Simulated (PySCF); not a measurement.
**SMILES CN(C)[P+]1(C)C=C1, [C5H11NP]+, charge +1**

Geometry:
```json
{"atom": "C1", "x (Å)": "1.624", "y (Å)": "0.293", "z (Å)": "-1.157"}
{"atom": "N2", "x (Å)": "0.796", "y (Å)": "-0.320", "z (Å)": "-0.129"}
{"atom": "C3", "x (Å)": "1.542", "y (Å)": "-0.786", "z (Å)": "1.035"}
{"atom": "P4", "x (Å)": "-0.774", "y (Å)": "0.174", "z (Å)": "0.030"}
{"atom": "C5", "x (Å)": "-1.771", "y (Å)": "-0.987", "z (Å)": "0.998"}
{"atom": "C6", "x (Å)": "-1.374", "y (Å)": "1.831", "z (Å)": "-0.295"}
{"atom": "C7", "x (Å)": "-1.490", "y (Å)": "1.016", "z (Å)": "-1.358"}
{"atom": "H8", "x (Å)": "2.354", "y (Å)": "-0.444", "z (Å)": "-1.493"}
{"atom": "H9", "x (Å)": "2.162", "y (Å)": "1.170", "z (Å)": "-0.787"}
{"atom": "H10", "x (Å)": "1.010", "y (Å)": "0.584", "z (Å)": "-2.008"}
{"atom": "H11", "x (Å)": "2.246", "y (Å)": "-1.551", "z (Å)": "0.705"}
{"atom": "H12", "x (Å)": "2.105", "y (Å)": "0.020", "z (Å)": "1.509"}
{"atom": "H13", "x (Å)": "0.870", "y (Å)": "-1.230", "z (Å)": "1.766"}
{"atom": "H14", "x (Å)": "-1.526", "y (Å)": "-2.007", "z (Å)": "0.700"}
{"atom": "H15", "x (Å)": "-2.820", "y (Å)": "-0.778", "z (Å)": "0.791"}
{"atom": "H16", "x (Å)": "-1.587", "y (Å)": "-0.858", "z (Å)": "2.065"}
{"atom": "H17", "x (Å)": "-1.553", "y (Å)": "2.847", "z (Å)": "-0.006"}
{"atom": "H18", "x (Å)": "-1.823", "y (Å)": "1.032", "z (Å)": "-2.376"}
```

Total charge +1.

Method used: GIAO CAM-B3LYP/pcSseg-1 magnetisability, rotational g tensor and spin-rotation constants, non-relativistic, gas phase in PySCF. Geometry: GFN2-xTB.

For an ion the centre-of-mass motion in the field is neglected.

Q: Give the nuclear spin-rotation constants along the inertial axes (H = +C I·J) beside the isotropic shieldings.

A: Rotational constants 3.0603, 2.0172, 1.3981 GHz. A star marks the isotopologue with that one atom substituted, in its own axes.
| atom | isotope | Caa (kHz) | Cbb (kHz) | Ccc (kHz) | mean (kHz) | σ (ppm) |
| --- | --- | --- | --- | --- | --- | --- |
| N2 | 14N | 0.144 | 0.060 | 0.082 | 0.096 | 220.0 |
| P4 | 31P | 2.910 | 2.524 | 2.595 | 2.676 | 407.9 |
| H8 | 1H | -0.041 | -0.248 | -0.115 | -0.135 | 28.7 |
| H9 | 1H | -0.339 | -0.204 | -0.023 | -0.189 | 29.3 |
| H10 | 1H | -0.121 | -0.164 | -0.149 | -0.145 | 29.0 |
| H11 | 1H | -0.054 | -0.236 | -0.112 | -0.134 | 28.5 |
| H12 | 1H | -0.323 | -0.214 | -0.013 | -0.183 | 28.9 |
| H13 | 1H | -0.291 | 0.010 | -0.191 | -0.157 | 28.9 |
| H14 | 1H | -0.300 | -0.193 | -0.060 | -0.184 | 28.8 |
| H15 | 1H | -0.030 | -0.227 | -0.192 | -0.149 | 30.0 |
| H16 | 1H | -0.369 | -0.121 | -0.071 | -0.187 | 28.5 |
| H17 | 1H | -0.198 | -0.193 | 0.051 | -0.113 | 22.2 |
| H18 | 1H | -0.224 | -0.075 | -0.026 | -0.108 | 22.4 |
| C1 | 13C* | 0.606 | 0.279 | 0.252 | 0.379 | 144.9 |
| C5 | 13C* | 0.338 | 0.261 | 0.228 | 0.276 | 169.7 |
| C6 | 13C* | 1.037 | 0.689 | 0.612 | 0.779 | 12.0 |

For the geometry as given, no vibrational averaging.

Q: How do the rotational constants and the g tensor change when H8, H9, H10, H11, H12, H13, H14, H15, H16, H17, H18 are replaced by deuterium?

A: Constants 2.3981, 1.6716, 1.1555 GHz; g 0.0077, 0.0050, 0.0016, against 0.0091, 0.0065, 0.0019 before.

The PySCF run behind this (18 atoms in its input) took 41 s on one thread of Arm Neoverse V1, with a peak memory of 0.99 GiB. The host was shared with other jobs, which can slow a run.
